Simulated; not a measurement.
Ga(H)(OH)2(OH2) (GaH5O3), SMILES O.[OH][GaH][OH] (of its parts, which are bonded in the computed structure), neutral, multiplicity 1.

Geometry: PBE0-D3(BJ)/def2-SVP. The structure was generated by enumeration; whether it is a known compound was not checked. One conformer was computed; it need not be the lowest.

Two levels are set side by side: PBE/def2-SVPD and PBE0/def2-SVPD. Energy differences of separate SCF runs at the same geometry; the states with an electron removed or added have multiplicity 2 and 2. Differences are taken from unrounded values.

| quantity | PBE0 |
|---|---|
| vertical ionisation energy (eV) | 10.51 |
| vertical singlet–triplet gap (eV) | 6.57 |

Problem. What does PBE give, and how far is it from PBE0? (The exact figures need the calculation; the answer reports its results.)

Solution. 
| quantity | PBE | PBE minus PBE0 |
|---|---|---|
| vertical ionisation energy (eV) | 10.00 | -0.51 |
| vertical singlet–triplet gap (eV) | 5.88 | -0.69 |
